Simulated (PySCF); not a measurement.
## Fm(80+) (fermium, charge +80) across methods

[Ar] 3d2, high-spin 3F determinant. Calculation: PySCF 2.14, in an even-tempered Gaussian basis (16 s from 30 bohr⁻², ratio 2.5; 10 p from 38 bohr⁻², ratio 2.5; 7 d from 38 bohr⁻², ratio 2.5; 4 f from 130 bohr⁻², ratio 2.7; 3 g from 200 bohr⁻², ratio 2.7); the non-relativistic Hamiltonian (point nucleus).

```tsv
method	E (hartree)	mean ε 3p α (eV)	mean ε 3p β (eV)	mean ε 3d α (eV)	Σ⟨r²⟩ (bohr²)	⟨S²⟩
BP86	-23501.84	-11050.4	-11034.6	-10684.3	0.2463	2.000
M06-L	-23500.01	-11058.6	-11041.2	-10693.7	0.2464	2.000
LDA	-23487.98	-11046.8	-11030.4	-10678.9	0.2464	2.000
PBE0	-23499.98	-11074.5	-11053.9	-10708.6	0.2463	2.000
r2SCAN	-23500.60	-11059.4	-11040.6	-10693.9	0.2464	2.000
UHF	-23499.54805	-11147.7	-11113.2	-10783.3	0.2464	2.000
PBE	-23499.79	-11049.5	-11033.4	-10683.3	0.2463	2.000
```

A non-relativistic calculation at this Z misses sizeable relativistic shifts. Spin-orbit coupling is strong in this species (close to jj coupling), so the high-spin LS determinant is a model state, not a physical level.
